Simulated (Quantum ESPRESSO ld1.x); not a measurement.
The run below uses ld1.x (Quantum ESPRESSO 7.5).

```
 &input
    zed=101.0,
    iswitch=1,
    rel=2,
    dft='RXC-VWN',
    config='[Xe] 4f14 5d3',
    rel_dist='energy',
    lsmall=.true.,
    prefix='ld1',
    max_out_wfc=37,
    file_charge='ld1.rho',
 /
```

It prints (banner and zero overlaps left out):

```
     Program LD1 v.7.5 starts

     --------------------------- All-electron run ----------------------------

     dirac relativistic calculation

     atomic number is101.00
     dft =RXC-VWN   lsd =0 sic =0 latt =0  beta=0.20 tr2=1.0E-14
     Exchange-correlation= RXC-VWN
                           (   3   2   0   0   0   0   0)
     mesh =2153 r(mesh) =  99.57185 a.u. xmin = -8.00 dx = 0.00800
     1 Ry =  13.60569312 eV, c = 137.03599908

     n l j   nl                  e(Ry)          e(Ha)          e(eV)
     Spin orbit split results
     1 0 0.5 1S 1( 2.00)    -10722.5647     -5361.2824   -145887.9248
     2 0 0.5 2S 1( 2.00)     -2130.5867     -1065.2933    -28988.1088
     2 1 0.5 2P 1( 2.00)     -2061.2163     -1030.6081    -28044.2761
     2 1 1.5 2P 1( 4.00)     -1615.6598      -807.8299    -21982.1717
     3 0 0.5 3S 1( 2.00)      -600.4807      -300.2403     -8169.9558
     3 1 0.5 3P 1( 2.00)      -569.3956      -284.6978     -7747.0221
     3 1 1.5 3P 1( 4.00)      -463.8272      -231.9136     -6310.6901
     4 0 0.5 4S 1( 2.00)      -205.5954      -102.7977     -2797.2676
     4 1 0.5 4P 1( 2.00)      -191.2682       -95.6341     -2602.3359
     4 1 1.5 4P 1( 4.00)      -162.0163       -81.0081     -2204.3435
     3 2 1.5 3D 1( 4.00)      -417.3338      -208.6669     -5678.1155
     3 2 2.5 3D 1( 6.00)      -397.0865      -198.5433     -5402.6374
     5 0 0.5 5S 1( 2.00)       -91.0663       -45.5331     -1239.0200
     5 1 0.5 5P 1( 2.00)       -84.8513       -42.4256     -1154.4605
     5 1 1.5 5P 1( 4.00)       -75.8460       -37.9230     -1031.9371
     4 2 1.5 4D 1( 4.00)      -140.0560       -70.0280     -1905.5591
     4 2 2.5 4D 1( 6.00)      -134.8192       -67.4096     -1834.3080
     4 3 2.5 4F 1( 6.00)      -105.8434       -52.9217     -1440.0730
     4 3 3.5 4F 1( 8.00)      -104.3452       -52.1726     -1419.6892
     5 2 1.5 5D 1( 3.00)       -66.4682       -33.2341      -904.3466
     5 2 2.5 5D 1( 0.00)       -64.8895       -32.4447      -882.8664
     Averaged results
     1 0     1S 1( 2.00)    -10722.5647     -5361.2824   -145887.9248
     2 0     2S 1( 2.00)     -2130.5867     -1065.2933    -28988.1088
     2 1     2P 1( 6.00)     -1764.1786      -882.0893    -24002.8732
     3 0     3S 1( 2.00)      -600.4807      -300.2403     -8169.9558
     3 1     3P 1( 6.00)      -499.0167      -249.5083     -6789.4674
     4 0     4S 1( 2.00)      -205.5954      -102.7977     -2797.2676
     4 1     4P 1( 6.00)      -171.7669       -85.8834     -2337.0076
     3 2     3D 1(10.00)      -405.1854      -202.5927     -5512.8286
     5 0     5S 1( 2.00)       -91.0663       -45.5331     -1239.0200
     5 1     5P 1( 6.00)       -78.8477       -39.4239     -1072.7782
     4 2     4D 1(10.00)      -136.9139       -68.4569     -1862.8085
     4 3     4F 1(14.00)      -104.9873       -52.4937     -1428.4251
     5 2     5D 1( 3.00)       -65.5210       -32.7605      -891.4584

     final scf error:  7.1E-15 reached in  32 iterations

     Etot =  -70730.471142 Ry,  -35365.235571 Ha, -962337.084807 eV

     Ekin =   92184.934434 Ry,   46092.467217 Ha, 1254239.928478 eV
     Encl = -183334.289364 Ry,  -91667.144682 Ha,-2494390.080012 eV
     Eh   =   21259.597951 Ry,   10629.798975 Ha,  289251.565634 eV
     Exc  =    -840.714163 Ry,    -420.357082 Ha,  -11438.498908 eV

     normalization and overlap integrals

     s(1S/1S) =  1.000000  <r> =   0.0118  <r2> =    0.0002  r(max) =   0.0068
     s(2S/2S) =  1.000000  <r> =   0.0488  <r2> =    0.0029  r(max) =   0.0418
     s(2P/2P) =  1.000000  <r> =   0.0390  <r2> =    0.0020  r(max) =   0.0299
     s(2P/2P) =  1.000000  <r> =   0.0505  <r2> =    0.0031  r(max) =   0.0392
     s(3S/3S) =  1.000000  <r> =   0.1276  <r2> =    0.0188  r(max) =   0.1192
     s(3P/3P) =  1.000000  <r> =   0.1192  <r2> =    0.0167  r(max) =   0.1100
     s(3P/3P) =  1.000000  <r> =   0.1397  <r2> =    0.0227  r(max) =   0.1291
     s(4S/4S) =  1.000000  <r> =   0.2738  <r2> =    0.0848  r(max) =   0.2631
     s(4P/4P) =  1.000000  <r> =   0.2705  <r2> =    0.0835  r(max) =   0.2589
     s(4P/4P) =  1.000000  <r> =   0.3086  <r2> =    0.1082  r(max) =   0.2943
     s(3D/3D) =  1.000000  <r> =   0.1196  <r2> =    0.0168  r(max) =   0.0992
     s(3D/3D) =  1.000000  <r> =   0.1255  <r2> =    0.0184  r(max) =   0.1040
     s(5S/5S) =  1.000000  <r> =   0.5317  <r2> =    0.3154  r(max) =   0.5236
     s(5P/5P) =  1.000000  <r> =   0.5414  <r2> =    0.3282  r(max) =   0.5320
     s(5P/5P) =  1.000000  <r> =   0.6015  <r2> =    0.4044  r(max) =   0.5950
     s(4D/4D) =  1.000000  <r> =   0.3008  <r2> =    0.1041  r(max) =   0.2805
     s(4D/4D) =  1.000000  <r> =   0.3115  <r2> =    0.1114  r(max) =   0.2920
     s(4F/4F) =  1.000000  <r> =   0.2912  <r2> =    0.0980  r(max) =   0.2410
     s(4F/4F) =  1.000000  <r> =   0.2961  <r2> =    0.1012  r(max) =   0.2448
     s(5D/5D) =  1.000000  <r> =   0.6236  <r2> =    0.4374  r(max) =   0.6095
     s(5D/5D) =  1.000000  <r> =   0.6394  <r2> =    0.4596  r(max) =   0.6293

     ------------------------ End of All-electron run ------------------------
```

Run on one thread of a shared host, so times are rough (Intel(R) Xeon(R) Processor @ 2.60GHz): 0.81 s of CPU time, 0.85 s wall, 32 iterations on 2153 mesh points.
